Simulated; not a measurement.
The gradient vanishes at this geometry of [AlH2]+ (point group D∞h).

```xyz
3

Al     0.0001     0.0000    -0.0003
H      0.2431    -1.5195     0.0855
H     -0.2432     1.5195    -0.0852
```
Charge +1, spin multiplicity 1.

Task: Minimum or saddle, according to Hartree-Fock/cc-pVTZ, unrestricted?

Result: Minimum. Harmonic wavenumbers (cm⁻¹): 607, 607, 2137, 2219. No other multiplicity that converged ends lower. At this point <S²> = 0.00.
